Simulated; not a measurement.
Consider the cleavage of the B–B bond: `FBBF` + `C=N` → `C=NBF` + `BF`.

Calculated with an electronic-structure code (gas phase, PBE0-D4/def2-TZVP geometries, no zero-point term in ΔE). CCSD(T)/CBS adds triple-zeta CCSD(T) − MP2 to the extrapolated MP2 energy (def2 sets, frozen cores). This one scheme is used for every species. Functionals use def2-TZVPP. B3LYP here is the variant with VWN-RPA as its local correlation; programs differ in this. Each species was taken in one conformer, which may not be the lowest.

Question: Is it downhill or uphill in electronic energy at CCSD(T)/CBS, and by how much? (Estimate.)

Answer: the program gave: Downhill: ΔE = -125.5 kJ/mol.

Question: What do these levels give: BLYP-D4, r2SCAN-D4, PBE0-D4, B3LYP-D4, r2SCAN0-D4, PBE0, CCSD/def2-SVP, MP2/def2-TZVPP, SCS-MP2/def2-TZVPP, HF/def2-QZVPP, HF/CBS(def2), CCSD/CBS(def2)? (Best estimate.)

Answer: Computed: BLYP-D4 -137.1, r2SCAN-D4 -138.3, PBE0-D4 -131.4, B3LYP-D4 -136.6, r2SCAN0-D4 -136.9, PBE0 -130.7, CCSD/def2-SVP -136.8, MP2/def2-TZVPP -134.1, SCS-MP2/def2-TZVPP -129.6, HF/def2-QZVPP -126.6, HF/CBS(def2) -126.6, CCSD/CBS(def2) -124.4 kJ/mol.

Largest T1 diagnostic among the species: 0.014.

Leaving LDA and LC-ωPBE aside and taking each functional with its dispersion term where it has one, the values, not all of them listed here, spread over 13.7 kJ/mol, from r2SCAN-D4 to ωB97X-V. LDA lies −16.7 kJ/mol from PBE without D4. At CCSD(T), def2-SVP lies −12.8 kJ/mol from the extrapolated value and def2-TZVPP +0.4 kJ/mol.

Wall-clock times of runs on species here (4 to 7 atoms): CCSD(T)/def2-SVP single point (4 runs), 0.2 to 1.8 s each; LC-wPBE/def2-TZVPP single point (2 runs), 1.2 to 1.8 s each; CCSD(T)/def2-TZVPP single point (4 runs), 0.8 to 36 s each; PBE0-D4/def2-TZVP relaxation (4 runs), 1.9 to 33 s each. They ran on 2 threads of Arm Neoverse V1 or Arm Neoverse V2 (where recorded). Some hosts were shared, and the program was a development build.
